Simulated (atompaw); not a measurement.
## PBE PAW (atompaw) dataset for fluorine, non-relativistic all-electron reference.

Input for atompaw 4.2.0.5:

```
F 9
GGA-PBE loggrid 1500 logderivrange -4 5 226
2 2 0 0 0 0
2 1 5
0 0 0
c
v
v
2
1.15 0.95 1.10 1.05
y
1.45
n
y
1.15
n
y
0.05
n
custom polynom vanderbiltortho sinc
3 0 vpsmatchnc
0.35
1.15
1.15
1.15
0.95
PWSCFOUT
UPFDX 0.0125d0 UPFXMIN -7.d0 UPFZMESH 9.d0
END
```

Command:

```bash
atompaw < F.input > F.log
```

The program printed (summary file):

```
[... start of the log left out ...]
 Total energy
   Total                    :     -199.30140194287341
   Valence                  :      -59.03058356936879

 PAW parameters:
       lmax =            2
         rc =    1.1510459742267116
        irc =          945
   rc_shape =   0.95075059672478412
    rc_vloc =    1.0994299674367758
    rc_core =    1.0501268557240380
   Vloc: VPS match (norm-conservation) with l= 3;e=   0.0000E+00
   Projector type: polynomial pseudization + Vanderbilt ortho.
   Sinc^2 compensation charge shape zeroed at   9.5075E-01

 Number of basis functions     5
 No.   n  nodes  l      Energy         Cp coeff         Occ
  1    2    1    0   -0.2191708E+01 -0.4420558E+00  0.2000000E+01
  2  999    2    0    0.1450000E+01  0.1200478E-02  0.0000000E+00
  3    2    0    1   -0.8174083E+00 -0.7607787E+02  0.5000000E+01
  4  999    1    1    0.1150000E+01 -0.5686074E+01  0.0000000E+00
  5  999    0    2    0.5000000E-01 -0.1663145E+03  0.0000000E+00

 Eigenvalues of overlap operator (in the basis of projectors):
    1       -1.31457861E-02
    2        3.22864473E-01
    3        8.98100618E+00
    4        4.04773815E+02
    5        1.20006270E+03

The overlap operator has at least one negative eigenvalue!
It might be not positive definite...
Program is stopping.
This probably means that your projectors are too similar
or that your PAW basis is incomplete.
Advice: try to change your input parameters (f.i. : reference energies).
```

The run stopped because the overlap operator built from these waves and projectors is not positive definite.

The run took about 0.2 s on one core of a shared server CPU.
